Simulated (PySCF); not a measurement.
PySCF job for GeH2FBr, SMILES [F][GeH2][Br], CAM-B3LYP/def2-TZVPD. Geometry: TPSSh-D3(BJ)/def2-SVP.

```python
import numpy as np
from pyscf import gto, scf, dft, lo
from pyscf.data import radii
from pyscf.prop.polarizability import rks as pol

mol = gto.M(
    atom='''
    Ge    0.36757634    0.90180220    0.00000000
    F    -1.15034132    1.75488701   -0.00000000
    Br   -0.10225354   -1.34785858   -0.00000000
    H     1.08475142    1.26169844    1.30326844
    H     1.08475142    1.26169844   -1.30326844
    ''',
    basis='def2-TZVPD',
    charge=0,
    spin=0,
    symmetry=True,
    max_memory=1600,
    verbose=4,
)
mf = dft.RKS(mol, xc='cam-b3lyp').density_fit(auxbasis='def2-universal-jkfit')
mf.grids.level = 3
mf.conv_tol = 1e-10
mf.max_cycle = 100
mf.kernel()
mf.analyze()

# [left out here: the lines that compute and print the populations, bond orders and multipoles]
```

Output:

```
PySCF version 2.14.0

[INPUT] verbose = 4
[INPUT] num. atoms = 5
[INPUT] num. electrons = 78
[INPUT] charge = 0
[INPUT] spin (= nelec alpha-beta = 2S) = 0
[INPUT] symmetry True subgroup None
[INPUT] Mole.unit = angstrom
[INPUT] Symbol           X                Y                Z      unit          X                Y                Z       unit  Magmom
[INPUT]  1 Ge     0.367576340000   0.901802200000   0.000000000000 AA    0.694618612470   1.704159176530   0.000000000000 Bohr   0.0
[INPUT]  2 F     -1.150341320000   1.754887010000   0.000000000000 AA   -2.173830044571   3.316255828457   0.000000000000 Bohr   0.0
[INPUT]  3 Br    -0.102253540000  -1.347858580000   0.000000000000 AA   -0.193231185867  -2.547083570845   0.000000000000 Bohr   0.0
[INPUT]  4 H      1.084751420000   1.261698440000   1.303268440000 AA    2.049883097033   2.384264503391   2.462820418389 Bohr   0.0
[INPUT]  5 H      1.084751420000   1.261698440000  -1.303268440000 AA    2.049883097033   2.384264503391  -2.462820418389 Bohr   0.0

nuclear repulsion = 434.023982954523
point group symmetry = Cs
symmetry origin: [-1.45363545e-09  1.69590801e-09  0.00000000e+00]
symmetry axis x: [ 1.00000000e+00  2.43797041e-09 -3.24434257e-19]
symmetry axis y: [ 2.43797041e-09 -1.00000000e+00  5.58361932e-19]
symmetry axis z: [-2.11813715e-18  5.58361932e-19  1.00000000e+00]
num. orbitals of irrep A' = 110
num. orbitals of irrep A" = 59
number of shells = 61
number of NR pGTOs = 295
number of NR cGTOs = 169
basis = def2-TZVPD
ecp = {}


[settings echo left out]
init E= -4750.89111503293
HOMO (A") = -0.339280037965176  LUMO (A') = -0.0346482856352857  gap/eV = 8.28945
cycle= 1 E= -4752.43423965575  delta_E= -1.54  |g|= 0.975  |ddm|= 1.91
HOMO (A') = -0.340277661205973  LUMO (A') = -0.0370717027610266  gap/eV = 8.25065
cycle= 2 E= -4752.32614851965  delta_E= 0.108  |g|= 1.37  |ddm|= 1.18
HOMO (A") = -0.363429117918471  LUMO (A') = -0.00933709186031406  gap/eV = 9.63533
cycle= 3 E= -4752.54898447884  delta_E= -0.223  |g|= 0.146  |ddm|= 0.672
HOMO (A") = -0.368099617124479  LUMO (A') = -0.00389209771243994  gap/eV = 9.91059
cycle= 4 E= -4752.55150107284  delta_E= -0.00252  |g|= 0.0399  |ddm|= 0.0885
HOMO (A") = -0.368323972045291  LUMO (A') = -0.00317361879961013  gap/eV = 9.93625
cycle= 5 E= -4752.55167974672  delta_E= -0.000179  |g|= 0.00833  |ddm|= 0.0215
HOMO (A") = -0.36833294315749  LUMO (A') = -0.00293296538883352  gap/eV = 9.94304
cycle= 6 E= -4752.55168702761  delta_E= -7.28e-06  |g|= 0.00117  |ddm|= 0.00693
HOMO (A") = -0.368086832375702  LUMO (A') = -0.0028649657248576  gap/eV = 9.93819
cycle= 7 E= -4752.55168756903  delta_E= -5.41e-07  |g|= 0.000507  |ddm|= 0.00214
HOMO (A") = -0.368196761505434  LUMO (A') = -0.00288916626209721  gap/eV = 9.94053
cycle= 8 E= -4752.55168764185  delta_E= -7.28e-08  |g|= 0.000114  |ddm|= 0.000614
HOMO (A") = -0.368184055325122  LUMO (A') = -0.00288799551624944  gap/eV = 9.94021
cycle= 9 E= -4752.55168764723  delta_E= -5.38e-09  |g|= 4.36e-05  |ddm|= 0.000206
HOMO (A") = -0.368186954515709  LUMO (A') = -0.00288562102716469  gap/eV = 9.94036
cycle= 10 E= -4752.55168764786  delta_E= -6.32e-10  |g|= 1.02e-05  |ddm|= 4.93e-05
HOMO (A") = -0.368187420757213  LUMO (A') = -0.00288639879091356  gap/eV = 9.94035
cycle= 11 E= -4752.55168764791  delta_E= -4.55e-11  |g|= 3.5e-06  |ddm|= 1.29e-05
HOMO (A") = -0.368187265084854  LUMO (A') = -0.00288639929995735  gap/eV = 9.94034
Extra cycle  E= -4752.5516876479  delta_E= 7.28e-12  |g|= 4.17e-06  |ddm|= 4.52e-06
converged SCF energy = -4752.5516876479
**** SCF Summaries ****
Total Energy =                       -4752.551687647900508
Nuclear Repulsion Energy =             434.023982954522694
One-electron Energy =                -7482.817675479529498
Two-electron Energy =                 2296.242004877106410
Two-electron Coulomb Energy =         2478.087952278444391
DFT Exchange-Correlation Energy =     -181.845947401337810
HOMO-LUMO gap [eV] =                     9.940342872313042
Wave-function symmetry = A'
occupancy for each irrep:     A'   A"
                              28   11
**** MO energy ****
MO #1 (A' #1), energy= -482.931224998135 occ= 2
MO #2 (A' #2), energy= -398.877319194004 occ= 2
MO #3 (A' #3), energy= -62.5732800709209 occ= 2
MO #4 (A' #4), energy= -56.3906000052237 occ= 2
MO #5 (A' #5), energy= -56.388182775111 occ= 2
MO #6 (A" #1), energy= -56.3880110195479 occ= 2
MO #7 (A' #6), energy= -49.9113178708952 occ= 2
MO #8 (A' #7), energy= -44.4348883251037 occ= 2
MO #9 (A' #8), energy= -44.4341769204068 occ= 2
MO #10 (A" #2), energy= -44.4331085713928 occ= 2
MO #11 (A' #9), energy= -24.7408619904903 occ= 2
MO #12 (A' #10), energy= -8.77480587127273 occ= 2
MO #13 (A' #11), energy= -6.60392781935284 occ= 2
MO #14 (A' #12), energy= -6.59620060600108 occ= 2
MO #15 (A" #3), energy= -6.5956755822392 occ= 2
MO #16 (A' #13), energy= -6.35845815762839 occ= 2
MO #17 (A' #14), energy= -4.53387408312798 occ= 2
MO #18 (A' #15), energy= -4.53208337153278 occ= 2
[...]
MO #156 (A" #55), energy= 6.95297230044038 occ= 0
MO #157 (A' #102), energy= 6.95473554481877 occ= 0
MO #158 (A" #56), energy= 6.95808531999882 occ= 0
MO #159 (A' #103), energy= 6.95986692980526 occ= 0
MO #160 (A' #104), energy= 7.0678316857193 occ= 0
MO #161 (A" #57), energy= 7.07497924838188 occ= 0
MO #162 (A' #105), energy= 7.17028608860829 occ= 0
MO #163 (A' #106), energy= 7.71984335832281 occ= 0
MO #164 (A" #58), energy= 8.54799381491413 occ= 0
MO #165 (A' #107), energy= 8.54966304187617 occ= 0
MO #166 (A' #108), energy= 8.6552264656025 occ= 0
MO #167 (A" #59), energy= 8.65567690279234 occ= 0
MO #168 (A' #109), energy= 9.04107583282458 occ= 0
MO #169 (A' #110), energy= 57.0531785808336 occ= 0
 ** Mulliken pop on meta-lowdin orthogonal AOs  **
 ** Mulliken pop  **
pop of  0 Ge 1s           1.99998
pop of  0 Ge 2s           1.99968
pop of  0 Ge 3s           1.99894
pop of  0 Ge 4s           1.10212
pop of  0 Ge 5s           0.00663
pop of  0 Ge 6s           0.00099
pop of  0 Ge 7s           0.00041
pop of  0 Ge 2px          1.99995
pop of  0 Ge 2py          1.99995
pop of  0 Ge 2pz          1.99995
pop of  0 Ge 3px          1.99976
pop of  0 Ge 3py          1.99976
pop of  0 Ge 3pz          1.99982
pop of  0 Ge 4px          0.51392
pop of  0 Ge 4py          0.53904
pop of  0 Ge 4pz          0.87941
pop of  0 Ge 5px          0.01066
pop of  0 Ge 5py          0.01137
pop of  0 Ge 5pz          0.01131
pop of  0 Ge 6px          0.00017
pop of  0 Ge 6py          0.00031
pop of  0 Ge 6pz          0.00027
pop of  0 Ge 3dxy         1.99933
pop of  0 Ge 3dyz         1.99944
pop of  0 Ge 3dz^2        1.99916
pop of  0 Ge 3dxz         1.99936
pop of  0 Ge 3dx2-y2      1.99947
pop of  0 Ge 4dxy         0.00526
pop of  0 Ge 4dyz         0.00372
pop of  0 Ge 4dz^2        0.00344
pop of  0 Ge 4dxz         0.00696
pop of  0 Ge 4dx2-y2      0.00603
pop of  0 Ge 5dxy         0.00194
pop of  0 Ge 5dyz         0.00189
pop of  0 Ge 5dz^2        0.00066
pop of  0 Ge 5dxz         0.00221
pop of  0 Ge 5dx2-y2      0.00223
pop of  0 Ge 6dxy         0.00040
pop of  0 Ge 6dyz         0.00022
pop of  0 Ge 6dz^2        0.00058
pop of  0 Ge 6dxz         0.00020
pop of  0 Ge 6dx2-y2      0.00035
pop of  0 Ge 7dxy         0.00008
pop of  0 Ge 7dyz         0.00009
pop of  0 Ge 7dz^2        0.00010
pop of  0 Ge 7dxz         0.00004
pop of  0 Ge 7dx2-y2      0.00010
pop of  0 Ge 4f-3         0.00104
pop of  0 Ge 4f-2         0.00050
pop of  0 Ge 4f-1         0.00069
pop of  0 Ge 4f+0         0.00045
pop of  0 Ge 4f+1         0.00108
pop of  0 Ge 4f+2         0.00051
pop of  0 Ge 4f+3         0.00184
pop of  1 F 1s            1.99996
pop of  1 F 2s            1.87234
pop of  1 F 3s            0.00285
pop of  1 F 4s            0.00089
pop of  1 F 5s            0.00050
pop of  1 F 6s            0.00023
pop of  1 F 2px           1.78060
pop of  1 F 2py           1.88266
pop of  1 F 2pz           1.95076
pop of  1 F 3px           0.00167
pop of  1 F 3py           0.00321
pop of  1 F 3pz           0.00474
pop of  1 F 4px           0.00070
pop of  1 F 4py           0.00075
pop of  1 F 4pz           0.00072
pop of  1 F 5px           0.00059
pop of  1 F 5py           0.00079
pop of  1 F 5pz           0.00086
pop of  1 F 3dxy          0.00237
pop of  1 F 3dyz          0.00037
pop of  1 F 3dz^2         0.00090
pop of  1 F 3dxz          0.00112
pop of  1 F 3dx2-y2       0.00180
pop of  1 F 4dxy          0.00083
pop of  1 F 4dyz          0.00016
pop of  1 F 4dz^2         0.00037
pop of  1 F 4dxz          0.00030
pop of  1 F 4dx2-y2       0.00056
pop of  1 F 5dxy          0.00025
pop of  1 F 5dyz          0.00011
pop of  1 F 5dz^2         0.00017
pop of  1 F 5dxz          0.00006
pop of  1 F 5dx2-y2       0.00012
pop of  1 F 4f-3          0.00007
pop of  1 F 4f-2          0.00002
pop of  1 F 4f-1          0.00001
pop of  1 F 4f+0          0.00001
pop of  1 F 4f+1          0.00003
pop of  1 F 4f+2          0.00001
pop of  1 F 4f+3          0.00003
pop of  2 Br 1s           1.99997
pop of  2 Br 2s           1.99928
pop of  2 Br 3s           1.99865
pop of  2 Br 4s           1.91402
pop of  2 Br 5s           0.00244
pop of  2 Br 6s           0.00161
pop of  2 Br 7s           0.00067
pop of  2 Br 2px          1.99998
pop of  2 Br 2py          1.99998
pop of  2 Br 2pz          1.99998
pop of  2 Br 3px          1.99976
pop of  2 Br 3py          1.99967
pop of  2 Br 3pz          1.99977
pop of  2 Br 4px          1.90816
pop of  2 Br 4py          1.45258
pop of  2 Br 4pz          1.95312
pop of  2 Br 5px          0.00139
pop of  2 Br 5py          0.00310
pop of  2 Br 5pz          0.00234
pop of  2 Br 6px          0.00025
pop of  2 Br 6py          0.00036
pop of  2 Br 6pz          0.00027
pop of  2 Br 7px          0.00019
pop of  2 Br 7py          0.00038
pop of  2 Br 7pz          0.00019
pop of  2 Br 3dxy         1.99991
pop of  2 Br 3dyz         1.99991
pop of  2 Br 3dz^2        1.99992
pop of  2 Br 3dxz         1.99993
pop of  2 Br 3dx2-y2      1.99991
pop of  2 Br 4dxy         0.00331
pop of  2 Br 4dyz         0.00212
pop of  2 Br 4dz^2        0.00247
pop of  2 Br 4dxz         0.00024
pop of  2 Br 4dx2-y2      0.00678
pop of  2 Br 5dxy         0.00042
pop of  2 Br 5dyz         0.00051
pop of  2 Br 5dz^2        0.00013
pop of  2 Br 5dxz         0.00005
pop of  2 Br 5dx2-y2      0.00034
pop of  2 Br 6dxy         0.00029
pop of  2 Br 6dyz         0.00043
pop of  2 Br 6dz^2        0.00005
pop of  2 Br 6dxz         0.00002
pop of  2 Br 6dx2-y2      0.00011
pop of  2 Br 7dxy         0.00016
pop of  2 Br 7dyz         0.00022
pop of  2 Br 7dz^2        0.00001
pop of  2 Br 7dxz         0.00000
pop of  2 Br 7dx2-y2      0.00004
pop of  2 Br 4f-3         0.00053
pop of  2 Br 4f-2         0.00005
pop of  2 Br 4f-1         0.00033
pop of  2 Br 4f+0         0.00014
pop of  2 Br 4f+1         0.00004
pop of  2 Br 4f+2         0.00019
pop of  2 Br 4f+3         0.00043
pop of  3 H 1s            1.04566
pop of  3 H 2s            0.00425
pop of  3 H 3s            0.00072
pop of  3 H 2px           0.00086
pop of  3 H 2py           0.00067
pop of  3 H 2pz           0.00245
pop of  3 H 3px           0.00101
pop of  3 H 3py           0.00102
pop of  3 H 3pz           0.00066
pop of  4 H 1s            1.04566
pop of  4 H 2s            0.00425
pop of  4 H 3s            0.00072
pop of  4 H 2px           0.00086
pop of  4 H 2py           0.00067
pop of  4 H 2pz           0.00245
pop of  4 H 3px           0.00101
pop of  4 H 3py           0.00102
pop of  4 H 3pz           0.00066
 [note: PySCF takes these on meta-Lowdin orbitals]
 ** Mulliken atomic charges  **
charge of    0Ge =      0.88623
charge of    1F =     -0.51449
charge of    2Br =     -0.25712
charge of    3H =     -0.05731
charge of    4H =     -0.05731
Dipole moment(X, Y, Z, Debye):  2.22077,  0.49860, -0.00000
Mulliken charges [ 0.6303 -0.3641 -0.2948  0.0143  0.0143] spin [0. 0. 0. 0. 0.]
lowdin charges [ 0.4131 -0.4088  0.1456 -0.0749 -0.0749] spin [0. 0. 0. 0. 0.]
meta_lowdin charges [ 0.8862 -0.5145 -0.2571 -0.0573 -0.0573] spin [0. 0. 0. 0. 0.]
IAO charges [ 0.956  -0.5317 -0.2476 -0.0883 -0.0883] spin [0. 0. 0. 0. 0.]
bond order Ge1-F2: Mayer 0.840, Wiberg (Lowdin) 1.660
bond order Ge1-Br3: Mayer 0.965, Wiberg (Lowdin) 1.886
bond order F2-Br3: Mayer 0.015, Wiberg (Lowdin) 0.218
bond order Ge1-H4: Mayer 0.928, Wiberg (Lowdin) 0.871
bond order F2-H4: Mayer 0.013, Wiberg (Lowdin) 0.148
bond order Br3-H4: Mayer 0.015, Wiberg (Lowdin) 0.163
bond order Ge1-H5: Mayer 0.928, Wiberg (Lowdin) 0.871
bond order F2-H5: Mayer 0.013, Wiberg (Lowdin) 0.148
bond order Br3-H5: Mayer 0.015, Wiberg (Lowdin) 0.163
bond order H4-H5: Mayer 0.021, Wiberg (Lowdin) 0.113
dipole / D [ 2.2208  0.4986 -0.    ] traceless quadrupole (Buckingham) / D A [[-0.7801  6.0535  0.    ]
 [ 6.0535 -1.1167  0.    ]
 [ 0.      0.      1.8968]]
ESP charges [ 0.2809 -0.2412 -0.1222  0.0413  0.0413]
Isotropic polarizability 52.3397516383
Polarizability anisotropy 16.5252424071
 [note: PySCF takes this from the diagonal elements only (xx 46.48, yy 63.35, zz 47.19 bohr^3); it leaves out xy = 3.80 bohr^3, so the full, rotation-invariant anisotropy is larger]
```

The run converged.
